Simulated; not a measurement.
Species: U I. Configuration: [Rn] 5f3 6d1 7s2.

Calculated with a radial shooting solver on a logarithmic mesh with Libxc functionals: scalar-relativistic Kohn-Sham, B86b exchange with PBE correlation, spin-polarised, spherical densities, point nucleus; open shells are filled with parallel spins first (spin-orbit coupling, left out, can overturn this in heavy ions).

Energy parts (eV):
total: -761398.07
kinetic: 896730.57
electron-nucleus: -1928578.88
Hartree: 283338.72
exchange-correlation: -12888.47

Orbitals (lengths in bohr, moments of r in powers of bohr):
| orbital | occ. | eigenvalue (eV) | <r> |
|---|---|---|---|
| 1s up | 1 | -116119.3 | 0.01363 |
| 1s down | 1 | -116119.3 | 0.01363 |
| 2s up | 1 | -21710.82 | 0.05726 |
| 2s down | 1 | -21710.80 | 0.05726 |
| 2p up | 3 | -18023.19 | 0.05340 |
| 2p down | 3 | -18023.17 | 0.05340 |
| 3s up | 1 | -5481.555 | 0.1478 |
| 3s down | 1 | -5481.299 | 0.1478 |
| 3p up | 3 | -4458.460 | 0.1521 |
| 3p down | 3 | -4458.194 | 0.1521 |
| 3d up | 5 | -3574.283 | 0.1383 |
| 3d down | 5 | -3574.073 | 0.1383 |
| 4s up | 1 | -1396.885 | 0.3200 |
| 4s down | 1 | -1396.710 | 0.3201 |
| 4p up | 3 | -1062.871 | 0.3449 |
| 4p down | 3 | -1062.727 | 0.3449 |
| 4d up | 5 | -727.7783 | 0.3580 |
| 4d down | 5 | -727.6213 | 0.3580 |
| 4f up | 7 | -372.6644 | 0.3546 |
| 4f down | 7 | -372.4136 | 0.3546 |
| 5s up | 1 | -310.4979 | 0.6673 |
| 5s down | 1 | -309.6186 | 0.6664 |
| 5p up | 3 | -207.5767 | 0.7519 |
| 5p down | 3 | -206.3890 | 0.7506 |
| 5d up | 5 | -99.4945 | 0.8842 |
| 5d down | 5 | -97.9653 | 0.8821 |
| 5f up | 3 | -3.9795 | 1.487 |
| 5f down | 0 | -2.2485 | 1.529 |
| 6s up | 1 | -48.5343 | 1.470 |
| 6s down | 1 | -46.7006 | 1.473 |
| 6p up | 3 | -23.8382 | 1.816 |
| 6p down | 3 | -22.2239 | 1.829 |
| 6d up | 1 | -2.6913 | 3.193 |
| 6d down | 0 | -1.7687 | 3.473 |
| 7s up | 1 | -4.4877 | 4.000 |
| 7s down | 1 | -3.8588 | 4.162 |

The highest occupied level is 6d up at -2.691 eV. Spin moment in Bohr magnetons: 4. For comparison, the ionisation energy in NIST's Atomic Spectra Database is 6.194 eV (measured). In exact Kohn-Sham theory the highest level is minus the ionisation energy, but local and semilocal functionals leave it too shallow, through self-interaction and a potential that decays too fast; potentials with the right tail come closer. The density falls to 0.001 e/bohr^3 at r = 5.36 bohr. Summed over all electrons, <r^2> = 104.2 bohr^2, which gives a Langevin (diamagnetic) susceptibility term of -82.6 x 10^-6 cm^3/mol.

The calculation behind this took 0.37 s of wall time on one thread (processor not recorded).
